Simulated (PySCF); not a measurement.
**Radial density of Bh(95+) (bohrium, charge +95)**

B2PLYP, [Ne] 3s2, closed-shell 1S. Computed with PySCF 2.14 in an uncontracted even-tempered set (16 s from 41 bohr⁻², ratio 2.5; 13 p from 54 bohr⁻², ratio 2.5; 4 d from 190 bohr⁻², ratio 2.7; 4 f from 290 bohr⁻², ratio 2.7), with the spin-free X2C one-electron Hamiltonian (Gaussian nucleus).

| r (bohr) | 4πr²ρ (e/bohr) |
| --- | --- |
| 0.0133 | 122.6 |
| 0.0223 | 153.7 |
| 0.0376 | 178.1 |
| 0.0632 | 74.32 |
| 0.106 | 28.01 |
| 0.179 | 3.802 |
| 0.301 | 0.02850 |

Densities and radii are taken from the X2C orbitals without a picture-change correction, which distorts them close to the nucleus.

Spin-orbit coupling, which splits the p, d and f shells strongly at this Z, is absent.
